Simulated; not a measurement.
thallium atom (Tl), doublet (core potentials on Tl).

Input for the program:
Input:
```yaml
crystal:
  periodic: [false, false, false]
  atoms:
    - {symbol: Tl, position_ang: [0.00000000, 0.00000000, 0.00000000]}
basis:
  gaussian:
    orbitals: def2-TZVP
hamiltonian:
  xc: {name: B97M-V}
magnetization: {spin_polarized: true, initial_magnetization: 1}
accuracy: high
```

Task: What does this run give for the <S^2>, total energy, number of basis functions?

Result: 
```yaml
"<S^2>": 0.751
total_energy: -172.4905 Eh
number_of_basis_functions: 50
```
